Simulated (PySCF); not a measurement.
PySCF input for C4H6Ge, SMILES C#C[C](=C)[GeH3], PBE/def2-TZVP. Coordinates come from a B3LYP-D3(BJ)/def2-SVP optimisation. The structure was generated by enumeration, and PubChem lists no compound with its InChIKey, so it may never have been made.

```python
import numpy as np
from pyscf import gto, scf, dft, lo
from pyscf.data import radii
from pyscf.prop.polarizability import rks as pol

mol = gto.M(
    atom='''
    C    -1.05869585   -2.70169010   -0.00000000
    C    -0.26458566   -1.78102948   -0.00000000
    C     0.59835205   -0.64732634    0.00000000
    C     1.94220054   -0.74972501   -0.00000000
    Ge   -0.28312711    1.11527340   -0.00000000
    H    -1.74726797   -3.52510894    0.00000000
    H     2.44100675   -1.72435458    0.00000000
    H     2.58075724    0.13785992   -0.00000000
    H    -1.16670893    1.25203277   -1.25497017
    H    -1.16670893    1.25203277    1.25497017
    H     0.81536288    2.19741486    0.00000000
    ''',
    basis='def2-TZVP',
    charge=0,
    spin=0,
    symmetry=True,
    max_memory=1600,
    verbose=4,
)
mf = dft.RKS(mol, xc='pbe').density_fit(auxbasis='def2-universal-jkfit')
mf.grids.level = 3
mf.conv_tol = 1e-10
mf.max_cycle = 100
mf.kernel()
mf.analyze()

# [left out here: the lines that compute and print the populations, bond orders and multipoles]
```

Program output:

```
[...]
MO #160 (A' #109), energy= 2.85834397782455 occ= 0
MO #161 (A" #52), energy= 2.86407246122578 occ= 0
MO #162 (A' #110), energy= 2.8854110327832 occ= 0
MO #163 (A' #111), energy= 2.90841942355282 occ= 0
MO #164 (A" #53), energy= 2.94128180714563 occ= 0
MO #165 (A' #112), energy= 2.9667774878711 occ= 0
MO #166 (A" #54), energy= 2.98197791191966 occ= 0
MO #167 (A" #55), energy= 3.01212255288827 occ= 0
MO #168 (A' #113), energy= 3.01360058857972 occ= 0
MO #169 (A' #114), energy= 3.08059954089664 occ= 0
MO #170 (A" #56), energy= 3.09667891133512 occ= 0
MO #171 (A' #115), energy= 3.10798005347597 occ= 0
MO #172 (A' #116), energy= 3.12718643227366 occ= 0
MO #173 (A" #57), energy= 3.1530257120599 occ= 0
MO #174 (A' #117), energy= 3.20502134384345 occ= 0
MO #175 (A' #118), energy= 3.24928100937549 occ= 0
MO #176 (A" #58), energy= 3.270454969218 occ= 0
MO #177 (A" #59), energy= 3.29921187759929 occ= 0
MO #178 (A' #119), energy= 3.32060559741443 occ= 0
MO #179 (A" #60), energy= 3.32627728949587 occ= 0
MO #180 (A' #120), energy= 3.36911722479469 occ= 0
MO #181 (A' #121), energy= 3.5149281612747 occ= 0
MO #182 (A" #61), energy= 3.55754118652658 occ= 0
MO #183 (A' #122), energy= 3.5926231588563 occ= 0
MO #184 (A' #123), energy= 3.60761623352403 occ= 0
MO #185 (A' #124), energy= 3.79607733851399 occ= 0
MO #186 (A" #62), energy= 3.8355101018038 occ= 0
MO #187 (A' #125), energy= 3.96125890948611 occ= 0
MO #188 (A' #126), energy= 4.02804343337157 occ= 0
MO #189 (A' #127), energy= 4.11523235205595 occ= 0
MO #190 (A" #63), energy= 4.22045547706598 occ= 0
MO #191 (A" #64), energy= 4.25493376491252 occ= 0
MO #192 (A' #128), energy= 4.26136310028041 occ= 0
MO #193 (A' #129), energy= 4.28954052616249 occ= 0
MO #194 (A" #65), energy= 4.3020598167575 occ= 0
MO #195 (A' #130), energy= 4.4993893911025 occ= 0
MO #196 (A' #131), energy= 4.55141182207262 occ= 0
MO #197 (A' #132), energy= 4.64563387581366 occ= 0
MO #198 (A' #133), energy= 4.74726255097801 occ= 0
MO #199 (A' #134), energy= 4.80296376740564 occ= 0
MO #200 (A" #66), energy= 4.8311982814146 occ= 0
MO #201 (A' #135), energy= 4.94209395356004 occ= 0
MO #202 (A' #136), energy= 5.08329255156861 occ= 0
MO #203 (A' #137), energy= 5.40221197697978 occ= 0
MO #204 (A' #138), energy= 5.94943837266733 occ= 0
MO #205 (A' #139), energy= 21.9183207150288 occ= 0
MO #206 (A' #140), energy= 22.2407291858733 occ= 0
MO #207 (A' #141), energy= 22.4664728494624 occ= 0
MO #208 (A' #142), energy= 23.1677740066802 occ= 0
 ** Mulliken pop on meta-lowdin orthogonal AOs  **
 ** Mulliken pop  **
pop of  0 C 1s            1.99985
pop of  0 C 2s            1.01209
pop of  0 C 3s            0.00584
pop of  0 C 4s            0.00061
pop of  0 C 5s            0.00014
pop of  0 C 2px           1.08081
pop of  0 C 2py           1.09882
pop of  0 C 2pz           0.99465
pop of  0 C 3px           0.00308
pop of  0 C 3py           0.00390
pop of  0 C 3pz           0.00149
pop of  0 C 4px           0.00124
pop of  0 C 4py           0.00141
pop of  0 C 4pz           0.00054
pop of  0 C 3dxy          0.00228
pop of  0 C 3dyz          0.00010
pop of  0 C 3dz^2         0.00078
pop of  0 C 3dxz          0.00006
pop of  0 C 3dx2-y2       0.00024
pop of  0 C 4dxy          0.00007
pop of  0 C 4dyz          0.00016
pop of  0 C 4dz^2         0.00002
pop of  0 C 4dxz          0.00014
pop of  0 C 4dx2-y2       0.00031
pop of  0 C 4f-3          0.00077
pop of  0 C 4f-2          0.00022
pop of  0 C 4f-1          0.00072
pop of  0 C 4f+0          0.00013
pop of  0 C 4f+1          0.00052
pop of  0 C 4f+2          0.00001
pop of  0 C 4f+3          0.00157
pop of  1 C 1s            1.99984
pop of  1 C 2s            0.95003
pop of  1 C 3s            0.00591
pop of  1 C 4s            0.00068
pop of  1 C 5s            0.00019
pop of  1 C 2px           1.02365
pop of  1 C 2py           1.03121
pop of  1 C 2pz           0.99816
pop of  1 C 3px           0.00394
pop of  1 C 3py           0.00357
pop of  1 C 3pz           0.00052
pop of  1 C 4px           0.00089
pop of  1 C 4py           0.00099
pop of  1 C 4pz           0.00017
pop of  1 C 3dxy          0.00186
pop of  1 C 3dyz          0.00016
pop of  1 C 3dz^2         0.00087
pop of  1 C 3dxz          0.00049
pop of  1 C 3dx2-y2       0.00054
pop of  1 C 4dxy          0.00009
pop of  1 C 4dyz          0.00022
pop of  1 C 4dz^2         0.00002
pop of  1 C 4dxz          0.00004
pop of  1 C 4dx2-y2       0.00049
pop of  1 C 4f-3          0.00074
pop of  1 C 4f-2          0.00031
pop of  1 C 4f-1          0.00066
pop of  1 C 4f+0          0.00022
pop of  1 C 4f+1          0.00045
pop of  1 C 4f+2          0.00003
pop of  1 C 4f+3          0.00140
pop of  2 C 1s            1.99985
pop of  2 C 2s            0.99670
pop of  2 C 3s            0.00310
pop of  2 C 4s            0.00142
pop of  2 C 5s            0.00019
pop of  2 C 2px           1.05607
pop of  2 C 2py           1.08115
pop of  2 C 2pz           1.00034
pop of  2 C 3px           0.00335
pop of  2 C 3py           0.00258
pop of  2 C 3pz           0.00131
pop of  2 C 4px           0.00152
pop of  2 C 4py           0.00137
pop of  2 C 4pz           0.00026
pop of  2 C 3dxy          0.00093
pop of  2 C 3dyz          0.00020
pop of  2 C 3dz^2         0.00204
pop of  2 C 3dxz          0.00076
pop of  2 C 3dx2-y2       0.00089
pop of  2 C 4dxy          0.00046
pop of  2 C 4dyz          0.00015
pop of  2 C 4dz^2         0.00015
pop of  2 C 4dxz          0.00005
pop of  2 C 4dx2-y2       0.00031
pop of  2 C 4f-3          0.00016
pop of  2 C 4f-2          0.00003
pop of  2 C 4f-1          0.00037
pop of  2 C 4f+0          0.00035
pop of  2 C 4f+1          0.00056
pop of  2 C 4f+2          0.00004
pop of  2 C 4f+3          0.00083
pop of  3 C 1s            1.99985
pop of  3 C 2s            1.03739
pop of  3 C 3s            0.00346
pop of  3 C 4s            0.00057
pop of  3 C 5s            0.00006
pop of  3 C 2px           1.06384
pop of  3 C 2py           1.12514
pop of  3 C 2pz           0.97402
pop of  3 C 3px           0.00505
pop of  3 C 3py           0.00348
pop of  3 C 3pz           0.00374
pop of  3 C 4px           0.00104
pop of  3 C 4py           0.00034
pop of  3 C 4pz           0.00059
pop of  3 C 3dxy          0.00079
pop of  3 C 3dyz          0.00007
pop of  3 C 3dz^2         0.00202
pop of  3 C 3dxz          0.00037
pop of  3 C 3dx2-y2       0.00190
pop of  3 C 4dxy          0.00055
pop of  3 C 4dyz          0.00001
pop of  3 C 4dz^2         0.00006
pop of  3 C 4dxz          0.00011
pop of  3 C 4dx2-y2       0.00005
pop of  3 C 4f-3          0.00012
pop of  3 C 4f-2          0.00001
pop of  3 C 4f-1          0.00046
pop of  3 C 4f+0          0.00021
pop of  3 C 4f+1          0.00043
pop of  3 C 4f+2          0.00000
pop of  3 C 4f+3          0.00099
pop of  4 Ge 1s           1.99998
pop of  4 Ge 2s           1.99965
pop of  4 Ge 3s           1.99891
pop of  4 Ge 4s           1.17511
pop of  4 Ge 5s           0.00357
pop of  4 Ge 6s           0.00111
pop of  4 Ge 2px          1.99995
pop of  4 Ge 2py          1.99995
pop of  4 Ge 2pz          1.99995
pop of  4 Ge 3px          1.99981
pop of  4 Ge 3py          1.99979
pop of  4 Ge 3pz          1.99982
pop of  4 Ge 4px          0.85180
pop of  4 Ge 4py          0.73269
pop of  4 Ge 4pz          0.88203
pop of  4 Ge 5px          0.00764
pop of  4 Ge 5py          0.00747
pop of  4 Ge 5pz          0.00804
pop of  4 Ge 6px          0.00015
pop of  4 Ge 6py          0.00015
pop of  4 Ge 6pz          0.00013
pop of  4 Ge 3dxy         1.99857
pop of  4 Ge 3dyz         1.99903
pop of  4 Ge 3dz^2        1.99868
pop of  4 Ge 3dxz         1.99849
pop of  4 Ge 3dx2-y2      1.99890
pop of  4 Ge 4dxy         0.00278
pop of  4 Ge 4dyz         0.00115
pop of  4 Ge 4dz^2        0.00240
pop of  4 Ge 4dxz         0.00356
pop of  4 Ge 4dx2-y2      0.00120
pop of  4 Ge 5dxy         0.00066
pop of  4 Ge 5dyz         0.00049
pop of  4 Ge 5dz^2        0.00065
pop of  4 Ge 5dxz         0.00089
pop of  4 Ge 5dx2-y2      0.00056
pop of  4 Ge 6dxy         0.00058
pop of  4 Ge 6dyz         0.00009
pop of  4 Ge 6dz^2        0.00024
pop of  4 Ge 6dxz         0.00044
pop of  4 Ge 6dx2-y2      0.00056
pop of  4 Ge 4f-3         0.00020
pop of  4 Ge 4f-2         0.00010
pop of  4 Ge 4f-1         0.00006
pop of  4 Ge 4f+0         0.00001
pop of  4 Ge 4f+1         0.00113
pop of  4 Ge 4f+2         0.00010
pop of  4 Ge 4f+3         0.00048
pop of  5 H 1s            0.81239
pop of  5 H 2s            0.00663
pop of  5 H 3s            0.00403
pop of  5 H 2px           0.00054
pop of  5 H 2py           0.00070
pop of  5 H 2pz           0.00020
pop of  6 H 1s            0.85973
pop of  6 H 2s            0.00516
pop of  6 H 3s            0.00285
pop of  6 H 2px           0.00017
pop of  6 H 2py           0.00058
pop of  6 H 2pz           0.00022
pop of  7 H 1s            0.86504
pop of  7 H 2s            0.00451
pop of  7 H 3s            0.00269
pop of  7 H 2px           0.00030
pop of  7 H 2py           0.00047
pop of  7 H 2pz           0.00028
pop of  8 H 1s            1.03432
pop of  8 H 2s            0.00346
pop of  8 H 3s            0.00046
pop of  8 H 2px           0.00069
pop of  8 H 2py           0.00007
pop of  8 H 2pz           0.00137
pop of  9 H 1s            1.03432
pop of  9 H 2s            0.00346
pop of  9 H 3s            0.00046
pop of  9 H 2px           0.00069
pop of  9 H 2py           0.00007
pop of  9 H 2pz           0.00137
pop of  10 H 1s           1.04239
pop of  10 H 2s           0.00301
pop of  10 H 3s           0.00045
pop of  10 H 2px          0.00102
pop of  10 H 2py          0.00099
pop of  10 H 2pz          0.00004
 [note: PySCF takes these on meta-Lowdin orbitals]
 ** Mulliken atomic charges  **
charge of    0C =     -0.21255
charge of    1C =     -0.02838
charge of    2C =     -0.15750
charge of    3C =     -0.22674
charge of    4Ge =      0.32031
charge of    5H =      0.17552
charge of    6H =      0.13128
charge of    7H =      0.12671
charge of    8H =     -0.04038
charge of    9H =     -0.04038
charge of   10H =     -0.04791
Dipole moment(X, Y, Z, Debye):  0.33835,  0.02636, -0.00000
Mulliken charges [-0.1344  0.0026 -0.1288 -0.2505  0.0995  0.1632  0.1253  0.1263  0.0029
  0.0029 -0.0089] spin [0. 0. 0. 0. 0. 0. 0. 0. 0. 0. 0.]
lowdin charges [-0.0842 -0.1052 -0.3284 -0.1588  0.4328  0.1293  0.1295  0.1272 -0.0474
 -0.0474 -0.0473] spin [0. 0. 0. 0. 0. 0. 0. 0. 0. 0. 0.]
meta_lowdin charges [-0.2126 -0.0284 -0.1575 -0.2267  0.3203  0.1755  0.1313  0.1267 -0.0404
 -0.0404 -0.0479] spin [0. 0. 0. 0. 0. 0. 0. 0. 0. 0. 0.]
IAO charges [-0.2392 -0.0229 -0.2129 -0.2801  0.4429  0.2041  0.1616  0.1545 -0.0667
 -0.0667 -0.0746] spin [0. 0. 0. 0. 0. 0. 0. 0. 0. 0. 0.]
bond order C1-C2: Mayer 2.582, Wiberg (Lowdin) 2.851
bond order C1-C3: Mayer -0.048, Wiberg (Lowdin) 0.293
bond order C2-C3: Mayer 1.292, Wiberg (Lowdin) 1.362
bond order C1-C4: Mayer 0.118, Wiberg (Lowdin) 0.119
bond order C2-C4: Mayer 0.015, Wiberg (Lowdin) 0.279
bond order C3-C4: Mayer 1.794, Wiberg (Lowdin) 2.005
bond order C2-Ge5: Mayer 0.006, Wiberg (Lowdin) 0.171
bond order C3-Ge5: Mayer 0.907, Wiberg (Lowdin) 1.000
bond order C4-Ge5: Mayer 0.046, Wiberg (Lowdin) 0.224
bond order C1-H6: Mayer 0.997, Wiberg (Lowdin) 0.917
bond order C2-H6: Mayer -0.022, Wiberg (Lowdin) 0.124
bond order C3-H7: Mayer 0.021, Wiberg (Lowdin) 0.112
bond order C4-H7: Mayer 0.943, Wiberg (Lowdin) 0.882
bond order C3-H8: Mayer 0.003, Wiberg (Lowdin) 0.114
bond order C4-H8: Mayer 0.945, Wiberg (Lowdin) 0.884
bond order Ge5-H9: Mayer 0.928, Wiberg (Lowdin) 0.950
bond order Ge5-H10: Mayer 0.928, Wiberg (Lowdin) 0.950
bond order Ge5-H11: Mayer 0.923, Wiberg (Lowdin) 0.941
dipole / D [ 0.3383  0.0264 -0.    ] traceless quadrupole (Buckingham) / D A [[ 3.0683  3.2863  0.    ]
 [ 3.2863  2.3524 -0.    ]
 [ 0.     -0.     -5.4207]]
ESP charges [-0.4415  0.0284  0.1729 -0.4848  0.0703  0.3043  0.2023  0.1934 -0.0126
 -0.0126 -0.0203]
Isotropic polarizability 81.5618050845
Polarizability anisotropy 40.8750188915
 [note: this line uses only the diagonal elements (xx 93.93, yy 96.41, zz 54.35 bohr^3) and leaves out xy = 12.27 bohr^3, so the true, rotation-invariant anisotropy is larger]
```

The run converged.

Cost: around 80 core-seconds (rough).
